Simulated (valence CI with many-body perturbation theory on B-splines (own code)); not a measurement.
Values are calculated unless marked as measured or tabulated.
## Ladder of approximations for Mc¹¹⁰⁺

Method: valence CI with perturbative core correlation (CI+MBPT): three valence electrons over a frozen Dirac-Fock core [He], radial functions for each j: 11 s, 11 p, 9 d, 7 f, 5 g, 2 h, 1 i, with the one-electron correlation potential Σ1, the two-electron term Σ2, the three-electron term Σ3, Breit, model QED; selected CI, second order for the rest (own B-spline code, finite nucleus).

No measured spectrum was set against this ion. As an estimate, large intervals hold to a few tenths of a per cent, small ones and those within an open d or f shell to about a per cent. The start configuration was taken from a lighter ion of the sequence.

Each rung adds one term. CI alone is the Dirac-Coulomb CI over the frozen core; QED comes last and gives the full result, which names the levels. Energies are above (2s^2 2p1/2) J=1/2 on the same rung, in eV.

Levels are named by their leading jj configuration (3d3/2^4 stands for four electrons in 3d with j = 3/2), which in mixed levels can hold well under half, so a name can repeat and another be missing. Letters in brackets count levels of one name in rising energy.

```csv
Level,CI alone,+ Σ1,+ Σ2,+ Σ3,+ Breit,Full
(2s 2p1/2^2) J=1/2,436,435,434,434,558,470
(2s^2 2p3/2) J=3/2,13492,13494,13493,13493,13344,13332
(2s 2p1/2 2p3/2) J=3/2 [a],13743,13743,13742,13742,13693,13595
(2s 2p1/2 2p3/2) J=5/2,13827,13827,13826,13826,13723,13625
(2s 2p1/2 2p3/2) J=3/2 [b],13956,13956,13955,13955,13886,13788
(2s 2p1/2 2p3/2) J=1/2,13945,13945,13944,13944,13894,13796
(2p1/2^2 2p3/2) J=3/2,14383,14382,14381,14380,14443,14259
(2s 2p3/2^2) J=5/2,27308,27309,27309,27308,27080,26972
(2s 2p3/2^2) J=1/2,27476,27478,27477,27477,27297,27189
(2s 2p3/2^2) J=3/2,27503,27504,27503,27503,27301,27192
(2p1/2 2p3/2^2) J=3/2,27783,27783,27782,27782,27675,27479
(2p1/2 2p3/2^2) J=5/2,27831,27831,27830,27830,27683,27486
(2p1/2 2p3/2^2) J=1/2,27903,27903,27903,27902,27809,27612
(2s^2 3s) J=1/2,33860,33862,33862,33861,33699,33697
(2s^2 3p1/2) J=1/2,33992,33993,33993,33993,33861,33829
(2s 2p1/2 3s) J=1/2 [a],34093,34094,34093,34093,34028,33942
(2s 2p1/2 3s) J=3/2,34154,34154,34153,34153,34054,33967
(2s 2p1/2 3p1/2) J=1/2 [a],34190,34190,34190,34189,34154,34040
(2s 2p1/2 3s) J=1/2 [b],34228,34229,34228,34228,34147,34061
```

(1) How does the ionisation energy move along the ladder, and which term matters most?

## Answers

(1) CI alone 57877, + Σ1 57879, + Σ2 57879, + Σ3 57878, + Breit 57689, + QED 57654 eV. The largest step is Breit, -189 eV.

The run behind this took 1.9 min of wall time on one thread of Arm Neoverse V1. The host was shared with other jobs.
